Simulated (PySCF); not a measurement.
Two structures of C$_{2}$H$_{8}$AlN, closed shell, reached by relaxing down either side of one saddle point (PBE0-D4/def2-TZVP). Energies are electronic, without zero-point energy. Computed with PySCF 2.14 with density fitting (its default auxiliary sets; JK sets also for MP2 and CCSD(T)) (basis: def2-TZVPP and def2-QZVPP); correlated methods freeze the cores. Extrapolation: Hartree–Fock as exp(−7.88 √X), correlation as X^−2.97. First:

Al1  (0.548, 0.316, 0.583)
C2  (1.916, 1.387, -0.302)
N3  (-0.713, -0.470, -0.381)
C4  (-1.807, -1.298, 0.078)
H5  (-0.720, -0.361, -1.385)
H6  (0.468, 0.083, 2.153)
H7  (2.918, 0.998, -0.094)
H8  (1.903, 2.420, 0.060)
H9  (1.791, 1.416, -1.388)
H10  (-2.787, -0.875, -0.174)
H11  (-1.767, -1.391, 1.166)
H12  (-1.767, -2.313, -0.335)
(Å)

Second:

```csv
atom,x (Å),y (Å),z (Å)
Al1,0.2347,0.0061,1.5763
C2,1.7013,1.3470,-1.1088
N3,-0.9896,-0.8291,0.9338
C4,-2.0461,-1.5460,0.3427
H5,0.8186,0.7030,-1.0905
H6,1.3803,0.7739,2.3010
H7,2.5565,0.8235,-0.6800
H8,1.5104,2.2610,-0.5453
H9,1.9242,1.6060,-2.1436
H10,-2.7276,-0.8935,-0.2217
H11,-2.6596,-2.0707,1.0891
H12,-1.6877,-2.3094,-0.3626
```

Which bonds change from the first to the second?

C₂H₈AlN ([CH3][NH][AlH][CH3]) → CH₄AlN ([CH3][N][AlH]) + CH₄; bonds formed: C2–H5; bonds broken: Al1–C2, N3–H5.

Give the saddle point's structure and its height above each. (Judge from chemistry; the value comes from the calculation.)

Computed: 306.5 kJ/mol above the first and 66.2 kJ/mol above the second (CCSD(T) at an estimated basis limit (MP2 extrapolated from triple and quadruple zeta, plus CCSD(T) − MP2 in triple zeta)).
| atom | x (Å) | y (Å) | z (Å) |
| --- | --- | --- | --- |
| Al1 | 0.5457 | 0.2419 | 1.1406 |
| C2 | 1.4389 | 1.0878 | -0.6510 |
| N3 | -0.6520 | -0.4810 | 0.2114 |
| C4 | -1.8171 | -1.2764 | 0.0416 |
| H5 | 0.3877 | 0.3471 | -0.5989 |
| H6 | 1.3988 | 0.6834 | 2.3970 |
| H7 | 2.4278 | 0.6657 | -0.4450 |
| H8 | 1.3963 | 2.1224 | -0.2955 |
| H9 | 1.3515 | 1.1347 | -1.7400 |
| H10 | -2.6317 | -0.7061 | -0.4274 |
| H11 | -2.2194 | -1.6809 | 0.9805 |
| H12 | -1.6265 | -2.1385 | -0.6135 |

No T1 diagnostic of these runs exceeds 0.021.

Labels in which every atom is bracketed show which atoms are joined, not bond orders.

For scale, one of the runs: CCSD(T)/def2-TZVPP, 247 basis functions, launched by `OMP_NUM_THREADS=4 python run.py`. Time: 28 min of wall clock on 4 CPU threads of an Intel Xeon; the host was shared. Peak host memory: 4.7 GiB.
